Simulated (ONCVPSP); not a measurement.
**Building the ONCV potential for mercury (Hg) (PBE, scalar-relativistic).**

ONCVPSP 4.0.1 was run on this input:

```
# ATOM AND REFERENCE CONFIGURATION
# atsym  z   nc   nv     iexc    psfile
  Hg 80.00   12    2        4      upf
#
#   n    l    f
    1    0    2.00
    2    0    2.00
    2    1    6.00
    3    0    2.00
    3    1    6.00
    3    2   10.00
    4    0    2.00
    4    1    6.00
    4    2   10.00
    4    3   14.00
    5    0    2.00
    5    1    6.00
    5    2   10.00
    6    0    1.50
#
# PSEUDOPOTENTIAL AND OPTIMIZATION
# lmax
    2
#
#   l,   rc,      ep,       ncon, nbas, qcut
    0    2.00    0.00    4    8    3.30
    1    1.90    0.15    4    9    3.70
    2    2.20    0.00    3    8    8.20
#
# LOCAL POTENTIAL
# lloc, lpopt,  rc(5),   dvloc0
    4    3    1.45    0.00
#
# VANDERBILT-KLEINMAN-BYLANDER PROJECTORs
# l, nproj, debl
    0    2    3.50
    1    2    0.70
    2    2    4.00
#
# MODEL CORE CHARGE
# icmod, fcfact, rcfact
    2    0.25    1.20
#
# LOG DERIVATIVE ANALYSIS
# epsh1, epsh2, depsh
   -2.00    5.00    0.02
#
# OUTPUT GRID
# rlmax, drl
    6.00    0.01
#
# TEST CONFIGURATIONS
# ncnf
    4
# nvcnf
#   n    l    f
    2
    5    2   10.00
    6    0    2.00
#
    2
    5    2   10.00
    6    0    1.00
#
    2
    5    2   10.00
    6    0    0.00
#
    2
    5    2    9.00
    6    0    0.00
#
```

Command:

```bash
oncvpsp.x < Hg.dat > Hg.out
```

The program printed (shortened: citation, most of the input echo, consistency checks and plot data are left out):

```
ONCVPSP  (Optimized Norm-Conservinng Vanderbilt PSeudopotential)
scalar-relativistic version 4.0.1

#   n    l    f        energy (Ha)
    1    0    2.00    -3.0572711E+03
    2    0    2.00    -5.4196793E+02
    2    1    6.00    -4.6728152E+02
    3    0    2.00    -1.2873269E+02
    3    1    6.00    -1.0715937E+02
    3    2   10.00    -8.4489499E+01
    4    0    2.00    -2.8430195E+01
    4    1    6.00    -2.1359085E+01
    4    2   10.00    -1.2976636E+01
    4    3   14.00    -3.6843515E+00
    5    0    2.00    -4.5043508E+00
    5    1    6.00    -2.6062908E+00
    5    2   10.00    -5.2234754E-01
    6    0    1.50    -3.9158676E-01

Reference configufation results
  iterations    25
  all-electron total energy (Ha)   -1.96225514D+04

Begin loop to  construct optimized pseudo wave functions
and semi-local pseudopoentials for all angular momenta

   Wellstate for l =  0  n =  8
     eigenvalue =   3.1084
     asymptotic potential =   3.6084
     half-point radius =  3.3842

Calculating optimized projector #   1

 for l=   0

    Fraction of norm inside rc  0.277177
    Optimizing pswf for qcut=   3.29 a_B^-1,  ecut=   5.41 Ha
    Residual kinetic energy error=  7.04D-04 Ha
 ERROR pspot:  first pseudo wave function has node,          program will stop
 ERROR pspot: try changing psp parameters for this l
```

The run stopped because the optimised pseudo-wave of the first projector has a node, so the radial equation cannot be inverted for a potential.

The run took about 0.49 s on one core of a shared server CPU.
